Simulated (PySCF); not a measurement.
## Finite-field polarisability of P²⁺ (phosphorus, charge +2)

[Ne] 3s2 3p1, 2P determinant. Calculation: PySCF 2.14, in aug-cc-pCVTZ-DK with one added diffuse shell each of s, p, d, f type (9s8p6d4f, 91 functions); scalar relativity by spin-free X2C-1e. Frozen: [Ne]. Energy changes in a uniform field (μhartree):

| axis | F (au) | HF | MP2 | CCSD | CCSD(T) |
| --- | --- | --- | --- | --- | --- |
| x | 0.0045 | -98.602 | -95.571 | -94.464 | -94.365 |
| x | 0.009 | -394.429 | -382.314 | -377.885 | -377.490 |
| y | 0.0047 | -99.906 | -97.355 | -95.659 | -95.611 |
| y | 0.0094 | -399.718 | -389.518 | -382.734 | -382.540 |

By symmetry the remaining axis equals x.

(1) Derive α along x at CCSD(T) from the two fields.

(2) And the mean polarisability at each level?

## Answers

(1) With ΔE = −αF²/2 − γF⁴/24, α = −(16 ΔE(F) − ΔE(2F))/(6F²) = 9.320 bohr³.

(2) The components xx, yy, zz at CCSD(T) are 9.320, 8.656, 9.320, the third axis being equal by symmetry to one of the two computed. Means: HF 9.507, MP2 9.230, CCSD 9.106, CCSD(T) 9.098 bohr³.
